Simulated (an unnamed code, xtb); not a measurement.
One start, two levels: hexafluorodisilane (intended: SMILES F[Si](F)(F)[Si](F)(F)F), every atom displaced at random, sigma 0.40 A.

```xyz
8

F      0.3823     1.2467    -2.0299
Si    -0.0687     1.1040    -0.7682
F     -1.2940     1.4916    -1.0216
F      1.3652     1.0942    -0.5002
Si    -0.1196    -0.8551     0.8947
F     -2.1289    -1.8853     0.6920
F      1.1140    -1.7500     0.3529
F      0.7498    -0.4462     2.3804
```
Charge 0, spin multiplicity 1.

With GFN2-xTB as run in xtb the first stationary point (very flat minimum (lowest mode 13 cm⁻¹; its symmetry is not resolved)) lies 255.1 kcal/mol below the start; the intended bonds are there; point group D3.

Question: What does PBE0/def2-TZVP, restricted (unnamed code) give from the same start?

Answer: The same connectivity: the first stationary point (minimum) lies 271.7 kcal/mol below the start; the intended bonds are there; point group D3d.
Distances (Å): F1–Si2 1.574, Si2–F3 1.574, Si2–F4 1.574, Si2–Si5 2.332, Si5–F6 1.574, Si5–F7 1.574, Si5–F8 1.574; angles (°): F1–Si2–F3 108.3, F1–Si2–F4 108.3, F1–Si2–Si5 110.6, F3–Si2–F4 108.3, F3–Si2–Si5 110.6, F4–Si2–Si5 110.7, Si2–Si5–F6 110.7, Si2–Si5–F7 110.6, Si2–Si5–F8 110.6, F6–Si5–F7 108.3, F6–Si5–F8 108.3, F7–Si5–F8 108.3.  Bonds are judged by distance (1.2 times the sum of covalent radii, 1.32 for bridging hydrogen, 1.5 where pieces are held stiffly; atoms across a flat four-ring of two O, N, S or halogen bridges, and doubly bridged s-block atoms, are not joined).
